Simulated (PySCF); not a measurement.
Ga(OH)2(OiPr), C₃H₉GaO₃, SMILES CC(C)[O][Ga]([OH])[OH] (GFN2-xTB optimised geometry):

```
16

Ga    -0.821     0.540     0.000
O     -1.832    -0.902     0.000
H     -2.784    -0.838     0.003
O     -1.495     2.146     0.000
H     -2.440     2.291    -0.006
O      0.930     0.540     0.000
C      1.763    -0.603     0.006
C      1.551    -1.444    -1.247
C      1.548    -1.434     1.266
H      2.784    -0.192     0.005
H      0.521    -1.808    -1.251
H      2.233    -2.291    -1.265
H      1.713    -0.835    -2.134
H      1.706    -0.816     2.147
H      0.519    -1.798     1.269
H      2.231    -2.279     1.293
```

Computed with PBE0/def2-TZVP in PySCF.

Problem. What are the frontier orbital energies and the dipole moment?

Solution. HOMO-2 -8.85 eV, HOMO-1 -8.19 eV, HOMO -7.84 eV, LUMO -0.60 eV, LUMO+1 0.56 eV; dipole moment 2.18 D.

On the same geometry PySCF with PBE/def2-TZVP gives HOMO-2 -7.11 eV, HOMO-1 -6.74 eV, HOMO -6.31 eV, LUMO -1.53 eV, LUMO+1 -0.26 eV; dipole moment 2.05 D.

Meta-Löwdin charges at PBE0/def2-TZVP: Ga1 1.10, O2 -0.74, H3 0.35, O4 -0.72, H5 0.34, O6 -0.57, C7 0.15, C8 -0.36, C9 -0.36, H10 0.11, H11 0.12, H12 0.12, H13 0.12, H14 0.12, H15 0.12, H16 0.12.
